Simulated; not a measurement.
Correlation energies from several functionals, in hartree. Species: Cs [Xe] 6s1; Am [Rn] 5f7 7s2; Zn [Ar] 3d10 4s2. Method: non-relativistic Kohn-Sham, r2SCAN, spin-polarised, spherical densities, point nucleus; meta-GGA in the generalised Kohn-Sham scheme; computed with a radial shooting solver on a logarithmic mesh with Libxc functionals. Every spin shell is full or empty, so the densities are truly spherical. Functionals are evaluated on that one density, not self-consistently.

| functional | Cs | Am | Zn |
|---|---|---|---|
| PW92 | -5.2571 | -10.015 | -2.6541 |
| VWN5 | -5.2794 | -10.055 | -2.6665 |
| Wigner | -2.9011 | -5.0404 | -1.5849 |
| Chachiyo | -5.1898 | -9.9036 | -2.6131 |
| PBE | -2.9568 | -5.9737 | -1.4030 |
| LYP | -2.7790 | -5.1551 | -1.4307 |
| P86 | -3.3569 | -6.7033 | -1.5972 |
| AM05 | -4.9038 | -9.4698 | -2.4430 |
| OP (B88) | -2.6985 | -5.0623 | -1.3760 |
| TPSS | -2.9572 | -5.9714 | -1.4074 |
| revTPSS | -2.9927 | -6.0195 | -1.4316 |
| SCAN | -2.9491 | -6.0365 | -1.4251 |
| r2SCAN | -2.9675 | -6.0478 | -1.4334 |
| B95 | -3.6126 | -7.4540 | -1.6768 |
| Tao-Mo | -2.8579 | -5.8567 | -1.3381 |

Time and hardware: 3 timed runs behind this needed 0.27 to 1.2 s of wall time each, on one thread (processor not recorded).
